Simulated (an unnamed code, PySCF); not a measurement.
This PySCF input computes a CCSD(T)/cc-pVDZ energy:

```python
from pyscf import gto, scf, mp, cc as ccmod

mol = gto.M(
    atom='''
    F    -0.22002645   -1.07656163    0.55314274
    O     0.12486585    1.04975779   -0.56703464
    H     1.05379305    1.18859440   -0.36058135
    H    -0.07248177    0.10239789   -0.08142613
    ''',
    basis='cc-pvdz',
    charge=-1,
    spin=0,
    verbose=4,
)

mf = scf.RHF(mol)
mf.conv_tol = 1e-10
mf.max_cycle = 100
mf.kernel()
mp2 = mp.MP2(mf, frozen=2).run()
cc = ccmod.CCSD(mf, frozen=2)
cc.max_cycle = 100
cc.kernel()
et = cc.ccsd_t()
print(f'E(CCSD(T)) = {cc.e_tot + et:.9f}')
```

**Question.** Write an input for the same energy in the unnamed code and say what it gives.

**Answer.** 
Unnamed-code input:
```yaml
crystal:
  periodic: [false, false, false]
  atoms:
    - {symbol: F, position_ang: [-0.22002645, -1.07656163, 0.55314274]}
    - {symbol: O, position_ang: [0.12486585, 1.04975779, -0.56703464]}
    - {symbol: H, position_ang: [1.05379305, 1.18859440, -0.36058135]}
    - {symbol: H, position_ang: [-0.07248177, 0.10239789, -0.08142613]}
basis:
  gaussian:
    orbitals: cc-pVDZ
total_charge: -1
magnetization: {spin_polarized: false}
correlation: {method: ccsd_t, electrons: outside_noble_gas}
```
It gives -175.86870 Eh, and PySCF -175.86870 Eh, a difference of 0.00 mEh.

It need not be the lowest isomer of its formula.
